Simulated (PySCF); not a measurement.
Cards and structures have been mixed up. Pair them.

Structures:
1. `C#C[C@@H](C)N`
2. `N#C[C@H]1CCOC1`
3. `C#CC#[NH+]`
4. `CCc1cccc(O)c1F`
5. `CN(C)C#N`

Card P (geometry PBE0-D3(BJ)/def2-SVP):
- Rotational constants A, B, C: 8.978, 4.217, 2.997 GHz
- Static isotropic polarisability (PBE0/def2-SVPD): 50.7 au
- Largest of the computed one-bond spin–spin couplings (means over like bonds) (B3LYP/pcJ-1, spin–dipole term left out for some pairs): 13C–1H +144.3 (×6), 15N–13C -32.4, 15N–13C -16.4, 15N–13C -12.5 (×2) Hz
- HOMO energy (PBE0/def2-SVPD): -7.07 eV
- Isotropic shieldings of nuclei other than C and H, by class (GIAO PBE0/pcSseg-1): 15 (1 N), 231 (1 N) ppm
- 13C chemical shifts (computed TMS as zero) by class (GIAO PBE0/pcSseg-1): 122.3 (1 C), 40.4 (2 C) ppm
- Dipole moment (PBE0/def2-SVPD): 4.97 D

Card Q (geometry PBE0-D3(BJ)/def2-SVP):
- Rotational constants A, B, C: 8.557, 3.857, 2.871 GHz
- Static isotropic polarisability (CAM-B3LYP/def2-SVPD): 56.7 au
- Isotropic shieldings of nuclei other than C and H, by class (GIAO KT2/pcSseg-2): 204 (1 N) ppm
- Point group: C1
- 13C chemical shifts (computed TMS as zero) by class (GIAO KT2/pcSseg-2): 86.0 (1 C), 67.2 (1 C), 45.3 (1 C), 26.3 (1 C) ppm
- Vertical ionisation energy (ΔSCF CAM-B3LYP/def2-SVPD): 9.55 eV

Card R (geometry PBE0-D3(BJ)/def2-SVP):
- Rotational constant B (linear): 4.290 GHz
- Static isotropic polarisability (CAM-B3LYP/def2-SVPD): 36.7 au
- Isotropic shieldings of nuclei other than C and H, by class (GIAO PBE/pcSseg-2): 134 (1 N) ppm
- Lowest singlet excitation (TDDFT CAM-B3LYP/def2-SVPD): 4.65 eV (267 nm, f = 0.000)
- Point group: C∞v
- Strongest line among the 10 lowest singlet transitions (TDDFT CAM-B3LYP/def2-SVPD): S5 at 8.44 eV (147 nm, f = 1.452)

Card S (geometry PBE0-D3(BJ)/def2-SVP):
- Rotational constants A, B, C: 2.027, 1.174, 0.793 GHz
- Static isotropic polarisability (CAM-B3LYP/def2-SVPD): 97.7 au
- Vertical ionisation energy (ΔSCF CAM-B3LYP/def2-SVPD): 8.57 eV
- Lowest singlet excitation (TDDFT CAM-B3LYP/def2-SVPD): 5.24 eV (237 nm, f = 0.021)
- Lowest triplet excitation (Tamm–Dancoff) (TDA CAM-B3LYP/def2-SVPD): 4.00 eV
- Dipole moment (CAM-B3LYP/def2-SVPD): 1.25 D

Card T (geometry PBE0-D3(BJ)/def2-SVP):
* Rotational constants A, B, C: 6.156, 1.918, 1.651 GHz
* Static isotropic polarisability (CAM-B3LYP/def2-SVPD): 63.5 au
* Point group: C1
* Dipole moment (CAM-B3LYP/def2-SVPD): 3.06 D
* Lowest singlet excitation (TDDFT CAM-B3LYP/def2-SVPD): 7.38 eV (168 nm, f = 0.003)
* HOMO energy (CAM-B3LYP/def2-SVPD): -9.60 eV
* Strongest line among the 6 lowest singlet transitions (TDDFT CAM-B3LYP/def2-SVPD): S5 at 8.16 eV (152 nm, f = 0.047)

Each SMILES stands for a single optimised conformer of the isolated species, non-relativistic unless stated; the electronic structure was computed with PySCF and density fitting. NMR classes are plain means over equivalent atoms (diastereotopic ones count apart unless rotation or inversion swaps them), as if these changed places fast.

Problem. Which card belongs to which structure?

Solution. P = 5, Q = 1, R = 3, S = 4, T = 2. What ties each card to its structure:
- 1 (card Q), C4H7N, monoisotopic mass 69.1 u, 5 heavy atoms: 4 C in 4 classes; the least shielded carbon (86.0 ppm) is an alkyne carbon; an asymmetric top with C = 2.871 GHz; polarisability 56.7 au for 38 electrons.
- 2 (card T), C5H7NO, monoisotopic mass 97.1 u, 7 heavy atoms: an asymmetric top with C = 1.651 GHz; polarisability 63.5 au for 52 electrons; dipole 3.06 D.
- 3 (card R), [C3H2N]+, monoisotopic mass 52.0 u, 4 heavy atoms: point group C∞v; a linear rotor with B = 4.290 GHz, the highest such constant on the cards; polarisability 36.7 au for 26 electrons.
- 4 (card S), C8H9FO, monoisotopic mass 140.1 u, 10 heavy atoms: an asymmetric top with C = 0.793 GHz, the lowest such constant on the cards; polarisability 97.7 au for 74 electrons; dipole 1.25 D.
- 5 (card P), C3H6N2, monoisotopic mass 70.1 u, 5 heavy atoms: 3 C in 2 classes; the least shielded carbon (122.3 ppm) is a cyano carbon; an asymmetric top with C = 2.997 GHz; polarisability 50.7 au for 38 electrons; dipole 4.97 D.

Wall times: PBE0/pcSseg-1 NMR shielding (11 atoms), 9.6 s; PBE/pcSseg-2 NMR shielding (6 atoms), 10 s; B3LYP/pcJ-1 indirect spin-spin coupling (11 atoms), 19 s; TDDFT PBE0/def2-SVPD (11 atoms), 27 s; PBE0-D3(BJ)/def2-SVP geometry optimisation (5 runs, 6 to 19 atoms), 8.2 s to 2.3 min each; KT2/pcSseg-2 NMR shielding (12 atoms), 50 s; TDDFT CAM-B3LYP/def2-SVPD (4 runs, 6 to 19 atoms), 12 s to 5.3 min each. They ran on one thread of Arm Neoverse V1 or Arm Neoverse V2 (where recorded). The times give a sense of scale, and aren't a controlled comparison. Some hosts were shared with other jobs, which can slow a run.
